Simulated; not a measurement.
Isolated molecules relaxed with PBE0-D4/def2-TZVP; ΔE leaves out vibrations. CBS: MP2 limit from def2 TZ/QZ plus the TZ coupled-cluster correction, frozen cores. Functionals use def2-TZVPP. B3LYP here is the variant with VWN-RPA as its local correlation; programs differ in this. HSE06 is defined as in plane-wave codes. def2 core potentials past Kr. For In outer-core shells are correlated without core-valence functions, which leaves a few kJ/mol of doubt a bond. Each species was taken in one conformer, which may not be the lowest.

Reaction (ligand exchange at the In–O bond): `CC[O][InH][CH3]` + `C=C=CO` → `C=C=C[O][InH][CH3]` + `CCO`

`CC[O][InH][CH3]`:

Z-matrix (Å, degrees):
```
C
C 1 1.516
H 1 1.095 2 110.8
H 1 1.092 2 110.2 3 -119.6
H 1 1.094 2 111.3 3 119.9
O 2 1.398 1 112.4 3 63.9
H 2 1.099 1 109.1 3 -176.4
H 2 1.103 1 108.9 3 -61.0
In 6 2.000 2 123.0 1 -81.0
C 9 2.141 6 113.7 2 -4.4
H 9 1.708 6 109.8 2 176.3
H 10 1.090 9 111.1 6 -141.4
H 10 1.092 9 109.4 6 99.0
H 10 1.090 9 109.8 6 -20.2
```

`C=C=CO`:

Cartesian coordinates in Å:
```
C -1.426 0.062 0.606
C -0.199 0.195 0.192
C 1.032 0.338 -0.217
O 1.732 -0.530 -1.000
H -2.267 0.444 0.032
H -1.661 -0.434 1.546
H 1.622 1.207 0.051
H 1.167 -1.281 -1.210
```

`C=C=C[O][InH][CH3]`:

Z-matrix (Å, degrees):
```
In
O 1 2.107
C 1 2.131 2 108.8
C 1 2.737 2 28.1 3 92.7
C 1 2.685 2 56.3 3 93.8
H 1 1.707 2 110.0 3 -168.4
H 3 1.090 1 108.4 2 30.5
H 3 1.090 1 111.1 2 151.0
H 3 1.091 1 110.1 2 -88.6
H 4 1.091 1 165.5 2 -9.0
C 5 1.314 1 92.9 2 177.4
H 11 1.090 5 122.0 1 -93.6
H 11 1.091 5 122.1 1 90.0
```

`CCO`:

Cartesian coordinates in Å:
```
C -0.023 0.616 0.674
C -0.144 -0.108 -0.650
O 0.705 -1.234 -0.739
H -0.656 1.508 0.687
H 1.010 0.921 0.852
H -0.339 -0.025 1.503
H 0.156 0.550 -1.469
H -1.190 -0.392 -0.832
H 0.481 -1.836 -0.025
```

| level | ΔE (kcal/mol) | difference from CCSD(T)/CBS |
| --- | --- | --- |
| LDA (SPW92) | -4.8 | 1.3 |
| PBE-D4 | -4.7 | 1.4 |
| revPBE-D4 | -4.8 | 1.3 |
| BLYP-D4 | -3.2 | 2.9 |
| r2SCAN-D4 | -5.9 | 0.2 |
| PBE0-D4 | -5.5 | 0.6 |
| B3LYP-D4 | -4.0 | 2.1 |
| r2SCANh-D4 | -6.0 | 0.1 |
| r2SCAN0-D4 | -6.2 | -0.1 |
| HSE06-D4 | -5.5 | 0.6 |
| BHLYP-D4 | -4.8 | 1.3 |
| CAM-B3LYP-D4 | -3.5 | 2.6 |
| ωB97X-V | -4.9 | 1.2 |
| ωB97M-V | -5.0 | 1.1 |
| B2PLYP | -4.4 | 1.7 |
| PBE-QIDH | -6.4 | -0.3 |
| PBE | -4.1 | 2.0 |
| revPBE | -3.7 | 2.4 |
| r2SCAN | -5.8 | 0.3 |
| PBE0 | -5.0 | 1.1 |
| B3LYP | -3.0 | 3.1 |
| r2SCANh | -5.9 | 0.2 |
| r2SCAN0 | -6.0 | 0.1 |
| HSE06 | -5.0 | 1.1 |
| BHLYP | -3.8 | 2.3 |
| CAM-B3LYP | -3.0 | 3.1 |
| LC-ωPBE | -4.5 | 1.6 |
| RPA@PBE/def2-TZVPP | -6.2 | -0.1 |
| HF/def2-SVP | -2.8 | 3.3 |
| CCSD(T)/def2-SVP | -3.9 | 2.2 |
| HF/def2-TZVPP | -3.9 | 2.2 |
| MP2/def2-TZVPP | -6.7 | -0.6 |
| SCS-MP2/def2-TZVPP | -5.8 | 0.3 |
| CCSD/def2-TZVPP | -4.8 | 1.3 |
| CCSD(T)/def2-TZVPP | -5.5 | 0.6 |
| HF/def2-QZVPP | -3.9 | 2.2 |
| MP2/def2-QZVPP | -7.0 | -0.9 |
| HF/CBS(def2) | -3.9 | 2.2 |
| MP2/CBS(def2) | -7.2 | -1.1 |
| CCSD/CBS(def2) | -5.3 | 0.8 |
| CCSD(T)/CBS | -6.1 | 0 |

Largest T1 diagnostic among the species: 0.015.

Leaving LDA and LC-ωPBE aside and taking each functional with its dispersion term where it has one, the values spread over 3.2 kcal/mol, from PBE-QIDH to BLYP-D4. LDA lies −0.8 kcal/mol from PBE without D4. From BLYP to BHLYP (50 % exact exchange), in def2-TZVPP and without D4, ΔE moves by −1.8 kcal/mol.

CCSD(T)/CBS has its own doubt, a few kJ/mol and more with outer-core shells, so smaller differences from it don't rank the levels.

Wall-clock times of runs on species here (8 to 14 atoms): BLYP-D4/def2-TZVPP single point (4 runs), 1.6 to 5.5 s each on 2 threads, plus one NVIDIA H100 GPU for 2 of the runs; revPBE-D4/def2-TZVPP single point (4 runs), 1.7 to 6.5 s each on 2 threads, plus one NVIDIA H100 GPU for 2 of the runs; B3LYP-D4/def2-TZVPP single point (4 runs), 2.5 to 9.6 s each on 2 threads, plus one NVIDIA H100 GPU for 2 of the runs; r2SCANh-D4/def2-TZVPP single point (4 runs), 2.2 to 6.5 s each on 2 threads, plus one NVIDIA H100 GPU for 2 of the runs; wB97M-V/def2-TZVPP single point (4 runs), 3.7 to 11 s each on 2 threads, plus one NVIDIA H100 GPU for 2 of the runs; PBE0-D4/def2-TZVP vibrational analysis (4 runs), 63 s to 2.2 min each on 2 threads, plus one NVIDIA H100 GPU for 2 of the runs. They ran on AMD EPYC 7R13 or Arm Neoverse V1 (where recorded). Some hosts and some GPUs were shared with other jobs. The program was a development build.
